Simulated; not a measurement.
Reactions of C$_{7}$H$_{5}$BrO$_{2}$ (`O=C(O)c1ccc(Br)cc1`).

Program: an electronic-structure code. Geometries: PBE0-D4/def2-TZVP. ΔE: electronic, gas phase. CCSD(T)/CBS is the MP2 limit (def2-TZVPP, def2-QZVPP) plus CCSD(T) − MP2 in def2-TZVPP, frozen cores. This one scheme is used for every species, atoms too. DFT in def2-TZVPP. B3LYP here is the variant with VWN-RPA as its local correlation; programs differ in this. Open shells (•) are unrestricted, without spin–orbit coupling. Spin–orbit coupling would lower the free atoms: a little for C, O; clearly for Br. Bonds to Br are less sure, by a few kJ/mol each and by 10 to 20 or more in all where they break to atoms, as the def2 sets lack core-valence functions. Scalar relativity is left out up to krypton. One conformer a species, not always the lowest.

```tsv
reaction	CCSD/CBS(def2) (kJ/mol)	B3LYP-D4 (kJ/mol)	revPBE-D4 (kJ/mol)	CCSD(T)/CBS(def2) (kJ/mol)
`O=C(O)c1ccc(Br)cc1` → Br• + 7 C• + 5 H• + 2 O•	7022	7210	7331	7192
`O=C(O)c1ccc(Br)cc1` + CH₃OH → `COc1ccc(C(=O)O)cc1` + HBr	-8	-15	-13	-7
`O=C(O)c1ccc(Br)cc1` + `O[SiH3]` → `O=C(O)O[SiH3]` + `Brc1ccccc1`	0	1	5	4
`O=C(O)c1ccc(Br)cc1` + H₂ → `Brc1ccccc1` + `O=CO`	-27	-19	-9	-20
`O=C(O)c1ccc(Br)cc1` + CH₃SH → `CSC(=O)O` + `Brc1ccccc1`	14	10	4	12
```

Largest T1 diagnostic: 0.016, for `O=CO`.

Wall times of runs on species here: PBE0-D4/def2-TZVP vibrational analysis (9 runs), 0.15 s to 3.2 min each. They ran on 2 to 4 threads of various AMD EPYC, Arm Neoverse and Intel Xeon processors (where recorded), plus one NVIDIA H100 GPU for one of the runs. Some shared hosts and GPUs; development build.
